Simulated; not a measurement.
`CC1(O)[SiH2]S1`, relaxed with RKS PBE0-D4/def2-TZVP in the Gaussian-basis code of the program from a PBE-D4/def2-SVP geometry. The force threshold is 0.005 eV/Å; the program also tests the step.

Total charge 0; spin multiplicity 1.

Start:

```xyz
11

C     0.895    0.977    0.667
C    -0.029   -0.175    0.344
O     0.230   -1.228    1.206
Si   -0.763   -0.416   -1.379
S    -1.920    0.343    0.236
H     0.760    1.289    1.723
H     0.708    1.846    0.010
H     1.946    0.646    0.538
H    -0.392   -1.953    1.006
H    -0.420    0.497   -2.522
H    -1.016   -1.827   -1.830
```

(1) By how much does the energy fall, and how many steps does the optimiser take? (An estimate is asked.)

(2) Which bonds change most? (Best estimate.)

(3) Give the relaxed structure. (An estimate is asked.)

Results:

(1) Computed: 0.06 eV, in 9 steps, 1 of them rejected.

(2) The calculation gave: C2–S5 from 1.963 to 1.910 Å; Si4–S5 from 2.126 to 2.092 Å; C2–Si4 from 1.888 to 1.861 Å; Si4–H10 from 1.503 to 1.482 Å.

(3) The calculation gave: 
```xyz
11

C     0.885    0.970    0.659
C    -0.036   -0.169    0.331
O     0.229   -1.223    1.189
Si   -0.755   -0.410   -1.368
S    -1.877    0.329    0.235
H     0.743    1.282    1.697
H     0.705    1.824    0.008
H     1.921    0.641    0.539
H    -0.388   -1.940    1.017
H    -0.413    0.495   -2.491
H    -1.015   -1.800   -1.817
```

Wall times of runs on this molecule (11 atoms): PBE0-D4/def2-SVP single point, 0.95 s; PBE0-D4/def2-TZVP relaxation, 32 s; PBE0-D4/def2-TZVP vibrational analysis, 2.3 min. They ran on 4 threads of Arm Neoverse V2. The hosts were shared, so the times are rough. The program was a development build.
